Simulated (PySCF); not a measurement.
## Diatomic cations of Zn with the halogens

r²SCAN with double-zeta basis sets in PySCF, for the lowest determinant that a PBE0 search found; no spin–orbit coupling. De refers to high-spin ground-configuration atoms (the charge goes to the atom of lower measured ionisation energy or higher electron affinity, which is not always the lowest computed limit). A positive dipole points towards Zn; it is taken about the centre of mass and depends on that origin.

```csv
M,basis,charged atom,state (unpaired electrons),Re (Å),ωe (cm⁻¹),De (eV),μ (D)
F,x2c-SVPall,Zn+,singlet (closed shell),1.718,712,2.88,5.58
Cl,x2c-SVPall,Zn+,singlet (closed shell),2.060,459,2.64,5.15
Br,pcseg-1,Zn+,singlet (closed shell),2.191,347,2.51,6.83
I,def2-SVP,Zn+,singlet (closed shell),2.372,279,2.35,7.15
At,def2-SVP,At+,singlet (closed shell),2.462,246,n/a,7.62
```

The shortest bond is that of ZnF⁺ (1.718 Å), the longest that of ZnAt⁺ (2.462 Å).

The rows differ in basis set, which adds steps of its own.

Down a group the atoms grow and get heavier, so bonds lengthen and wavenumbers fall; this series shows no clear exception.

These are scalar-relativistic numbers at best; spin–orbit coupling would shift them, the dissociation energy most. For an ion De counts to the pair picked by the measured ionisation energies or electron affinities, which need not be the lowest pair at this level.
